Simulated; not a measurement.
The rhenium ion Re2+, 73 electrons, occupied as [Xe] 4f14 5d5. Method: Dirac Kohn-Sham, PBEsol, spin-unpolarised, spherical densities, finite nucleus; open shells are shared between the two j in proportion to 2j + 1; Fermi nuclear charge, rms radius 5.3698 fm; computed with a radial shooting solver on a logarithmic mesh with Libxc functionals.

X-ray form factor f0, the Fourier transform of the density (f0(0) = 73):

sin(theta)/lambda (1/angstrom)  f0 (electrons)
0.05                                    72.235
0.1                                     70.114
0.15                                    67.059
0.2                                     63.528
0.25                                    59.874
0.3                                     56.313
0.4                                     49.827
0.5                                     44.295
0.6                                     39.588
0.8                                     31.980
1                                       26.172
1.25                                    21.036
1.5                                     17.767
2                                       14.053

Cost: the run behind this needed 0.23 s (wall time) on one thread (processor not recorded).
